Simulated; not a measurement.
Reactions of Cl$_{2}$GeH$_{4}$SSi, SMILES `Cl[SiH2][S][GeH2][Cl]`.

Gas-phase electronic energies from the program, PBE0-D4/def2-TZVP geometries. CCSD(T)/CBS is the MP2 limit (def2-TZVPP, def2-QZVPP) plus CCSD(T) − MP2 in def2-TZVPP, frozen cores. This one scheme is used for every species. For Br, Ge outer-core shells are correlated without core-valence functions, which leaves a few kJ/mol of doubt a bond. Scalar relativity is left out up to krypton. One conformer a species, not always the lowest.

Task: Order these by ΔE at CCSD(T)/CBS, lowest first. (Best estimate.)
A. `Cl[SiH2][S][GeH2][Cl]` + GeH₄ → `[Cl][GeH2][GeH3]` + `S[SiH2]Cl`
B. `Cl[SiH2][S][GeH2][Cl]` + `CCC` → `CCC[SiH2]Cl` + `[SH][GeH2][Cl]`
C. `Cl[SiH2][S][GeH2][Cl]` + `[NH2][GeH2][Cl]` → `Cl[SiH2][NH][GeH2][Cl]` + `[SH][GeH2][Cl]`
D. `Cl[SiH2][S][GeH2][Cl]` + H₂S → `[SH][GeH2][Cl]` + `S[SiH2]Cl`
E. `Cl[SiH2][S][GeH2][Cl]` + HBr → `[Cl][GeH2][Br]` + `S[SiH2]Cl`
F. `Cl[SiH2][S][GeH2][Cl]` + H–F → `F[SiH2]Cl` + `[SH][GeH2][Cl]`

Result: F (-67.4 kJ/mol), E (-21.1 kJ/mol), C (-0.7 kJ/mol), D (+9.3 kJ/mol), A (+25.9 kJ/mol), B (+68.4 kJ/mol).

Largest T1 diagnostic: 0.012, for GeH₄.

Wall times of runs on species here: PBE0-D4/def2-TZVP vibrational analysis (11 runs), 1.2 s to 1.7 min each. They ran on 2 to 4 threads of AMD EPYC 7R13 or Arm Neoverse V1 (where recorded). Some shared hosts; development build.
